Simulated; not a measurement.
Results of a calculation; reference values are marked as such.
Ac, 89 electrons, occupied as [Rn] 7s2 7p1 (not the ground configuration).

Code: a radial shooting solver on a logarithmic mesh with Libxc functionals. Model: Dirac Kohn-Sham, PBE, spin-unpolarised, spherical densities, point nucleus; open shells are shared between the two j in proportion to 2j + 1.

Energy parts (hartree):
| part | energy |
|---|---|
| total | -25786.0329 |
| kinetic | 31103.5304 |
| electron-nucleus | -66119.3132 |
| Hartree | 9680.2122 |
| exchange-correlation | -450.4623 |

Orbitals (lengths in bohr, moments of r in powers of bohr; r(max) is where P^2 peaks):
orbital      occ.  eigenvalue (hartree)       <r^4>      <r^2>   <1/r>    r(max)  small-component weight
1s1/2           2             -3928.259   2.327e-07  0.0002867   116.1  0.008600                1.18e-01
2s1/2           2             -724.4478  0.00003214   0.004250   29.12   0.05100                2.77e-02
2p1/2           2             -697.6355  0.00001858   0.002950   29.01   0.03671                2.78e-02
2p3/2           4             -578.1477  0.00003335   0.004120   21.93   0.04527                2.38e-02
3s1/2           2             -180.6700    0.001147    0.02749   10.62    0.1438                9.44e-03
3p1/2           2             -168.5350   0.0009798    0.02479   10.52    0.1334                9.39e-03
3p3/2           4             -141.2495    0.001502    0.03097   8.649    0.1504                8.21e-03
3d3/2           4             -121.8705   0.0009603    0.02335   8.552    0.1160                8.11e-03
3d5/2           6             -116.2449    0.001087    0.02500   8.163    0.1206                7.81e-03
4s1/2           2             -44.94433     0.02378     0.1287   4.541    0.3208                3.37e-03
4p1/2           2             -39.54161     0.02448     0.1290   4.427    0.3172                3.27e-03
4p3/2           4             -32.55243     0.03630     0.1575   3.785    0.3507                2.82e-03
4d3/2           4             -23.89964     0.03909     0.1587   3.600    0.3393                2.61e-03
4d5/2           6             -22.60475     0.04369     0.1680   3.464    0.3491                2.50e-03
4f5/2           6             -11.26727     0.05059     0.1666   3.180    0.3000                2.16e-03
4f7/2           8             -10.94115     0.05347     0.1714   3.129    0.3043                2.11e-03
5s1/2           2              -9.69720      0.4596     0.5712   1.982    0.6750                1.04e-03
5p1/2           2              -7.66705      0.5672     0.6285   1.868    0.6978                9.44e-04
5p3/2           4              -6.10004      0.8524     0.7699   1.633    0.7700                7.96e-04
5d3/2           4              -3.14868       1.579      1.016   1.402    0.8440                6.10e-04
5d5/2           6              -2.92198       1.789      1.080   1.353    0.8685                5.78e-04
6s1/2           2              -1.56692       11.69      2.854  0.8270     1.464                2.43e-04
6p1/2           2              -1.00254       19.59      3.634  0.7274     1.611                1.92e-04
6p3/2           4              -0.75195       32.15      4.630  0.6342     1.802                1.52e-04
7s1/2           2              -0.18522       569.0      19.49  0.3017     3.666                3.58e-05
7p1/2    0.333333              -0.08791        1555      31.50  0.2360     4.527                2.13e-05
7p3/2    0.666667              -0.06520        2596      40.60  0.2074     5.102                1.67e-05

The highest occupied level is 7p3/2 at -1.774 eV. Summed over all electrons, <r^2> = 129.7 bohr^2, which gives a Langevin (diamagnetic) susceptibility term of -103 x 10^-6 cm^3/mol. The density falls to 0.001 e/bohr^3 at r = 5.81 bohr.

The calculation behind this took 0.19 s of wall time on one thread (processor not recorded).
